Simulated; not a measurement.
A nudged elastic band was laid between two geometries of Cl3H4NOTi (10 atoms, charge 0, multiplicity 1).

Computed with an electronic-structure code, RKS PBE-D4/def2-SVP.

* movable images: 5
* climbing image: yes
* spring: 5.0 eV/Å²
* optimiser: quadratic models (default)
* start path: through a guess of the saddle point
* force threshold: 0.05 eV/Å
* iteration limit: 60
* end points: relaxed

Initial state:

```xyz
10
Properties=species:S:1:pos:R:3
Ti 0.029 -0.185 0.173
O -0.296 -0.006 1.938
H -0.868 0.739 2.207
Cl 2.037 0.479 -0.560
Cl -1.184 1.576 -0.460
Cl -1.090 -1.797 -0.904
N 1.230 -1.966 1.031
H 0.879 -2.867 0.681
H 2.231 -1.894 0.808
H 1.118 -1.944 2.053
```

Final state:

```xyz
10
Properties=species:S:1:pos:R:3
Ti 0.161 -0.678 -0.061
O 0.587 -0.041 2.148
H 1.130 0.757 1.967
Cl 1.636 1.002 -0.398
Cl -1.924 -0.121 0.608
Cl -0.177 -1.430 -2.097
N 0.852 -2.241 0.649
H 0.982 -3.124 0.146
H 1.146 -2.289 1.631
H -0.306 0.300 2.375
```

Q: What changes between the two ends?

A: Bonds broken: N7–H10. Bonds formed: O2–H10.

Q: Give the energies along the band, and the barrier.

A: The forces met the threshold. The highest image is number 3 of 0 to 6, 1.26 eV above the first end and 0.48 eV above the last; the last end lies 0.77 eV above the first. A vibrational analysis at the climbing image gives one clearly imaginary mode, 603i cm⁻¹: a first-order saddle point. The orbitals stay closed-shell, which can raise the energy where a bond breaks towards radicals; this wasn't checked here.

| image | path coordinate (Å) | energy (eV) | N7–H10 (Å) | O2–H10 (Å) |
| --- | --- | --- | --- | --- |
| 0 | 0.00 | 0.00 | 1.03 | 2.40 |
| 1 | 0.93 | 0.08 | 1.03 | 2.22 |
| 2 | 1.85 | 0.35 | 1.04 | 1.84 |
| 3 | 2.78 | 1.26 | 1.43 | 1.12 |
| 4 | 3.96 | 1.01 | 2.16 | 0.98 |
| 5 | 5.14 | 0.90 | 2.73 | 0.98 |
| 6 | 6.32 | 0.77 | 3.28 | 0.98 |

Q: What is the geometry of the highest image?

A: 
```xyz
10
Properties=species:S:1:pos:R:3
Ti 0.283 -0.358 -0.041
O 0.464 0.150 2.009
H -0.343 0.504 2.429
Cl 2.031 0.701 -0.800
Cl -1.579 0.867 0.023
Cl -0.311 -1.718 -1.690
N 0.842 -1.982 1.107
H 0.262 -2.817 0.954
H 1.815 -2.256 0.900
H 0.620 -0.955 2.076
```

Q: What are the harmonic wavenumbers there?

A: 603i, 51, 100, 133, 145, 163, 189, 195, 347, 373, 429, 445, 488, 560, 635, 662, 687, 863, 1401, 1466, 1960, 3404, 3502, 3717 cm⁻¹.

The run took 5 min on 4 threads of Arm Neoverse V2, on a shared host, peak memory 0.23 GiB.
